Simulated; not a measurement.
Reaction (SMILES): C[SiH2]O[SiH3] -> [CH2][SiH2]O[SiH3] + H atom (the C-H bond at the site shown breaks; other sites are not compared here)
Geometries: B3LYP-D3(BJ)/def2-TZVP minima from the program, one conformer each, not searched for the lowest.

Quantity: bond dissociation energy (electronic energy difference), in eV. Correlated levels leave the core frozen unless marked. Open shells are spin-unrestricted. No spin-orbit coupling. Non-relativistic unless marked X2C. CBS marks a two-point X^-3 extrapolation of the correlation energy; Hartree-Fock from the larger set.

```
level                                        program  bond dissociation energy (eV)
------------------------------------  --------------  -----------------------------
BLYP-D4/def2-TZVPD                   unnamed + dftd4                            ___
revPBE/def2-TZVPD                            unnamed                           4.48
r2SCAN/def2-TZVPD                            unnamed                           4.50
X2C-CCSD(T)/cc-pVTZ-DK                       unnamed                           4.68
CCSD(T)/CBS(cc-pV(T+d)Z,cc-pV(Q+d)Z)         unnamed                            ___
```

Problem. What belongs in the gaps?

Solution. 
- BLYP-D4/def2-TZVPD, bond dissociation energy (eV): 4.58
- CCSD(T)/CBS(cc-pV(T+d)Z,cc-pV(Q+d)Z), bond dissociation energy (eV): 4.73
